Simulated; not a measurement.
The cluster GeC4⁺. The state is a doublet with charge 1. Geometry B3LYP-D4/def2-SVP, basis def2-TZVP.

```tsv
atom	x (Å)	y (Å)	z (Å)
Ge1	-0.017	0.006	0.010
C2	1.383	-0.645	-0.899
C3	-1.350	0.621	0.873
C4	-2.362	1.100	1.537
C5	2.345	-1.083	-1.521
```

```csv
run,HOMO (eV),LUMO (eV)
A,-13.13,-11.33
B,-12.90,-12.53
C,-13.90,-10.66
D,-12.70,-11.80
E,-15.13,-10.22
F,-13.67,-11.30
```

Another isomer (doublet) lies 4.52 eV lower at PBE0-D4/def2-TZVP; other spin states weren't run for this one.

HOMO and LUMO are taken over both spins.

Question: The runs used BHLYP, PBE, PBE0, r2SCAN, r2SCAN0, r2SCANh. Estimate which is which.

Answer: A r2SCANh (10 % exact exchange); B PBE (0 % exact exchange); C r2SCAN0 (25 % exact exchange); D r2SCAN (0 % exact exchange); E BHLYP (50 % exact exchange); F PBE0 (25 % exact exchange). Exact exchange lowers occupied and raises empty levels; among semilocal functionals meta-GGAs tend to open the gap a little, and such runs are hard to tell apart. The gap grows from 0.37 eV (PBE) to 4.91 eV (BHLYP). At r2SCANh-D4/def2-TZVP, r2SCAN0-D4/def2-TZVP, r2SCAN-D4/def2-TZVP, BHLYP-D4/def2-TZVP the charge 1 doublet is spin-contaminated (final ⟨S²⟩ up to 0.89, 0.75 for a pure state).

Cost: 6 timed runs behind this (inputs of 5 atoms) needed 1.3 to 6.5 s of wall time each (median 2.5 s), on 4 threads of Intel Xeon 6975P-C. Of these: PBE0-D4/def2-TZVP single point, 1.9 s; r2SCAN0-D4/def2-TZVP single point, 6.5 s. The times give a sense of scale, and aren't a controlled comparison. The hosts were shared, and the program was a development build.
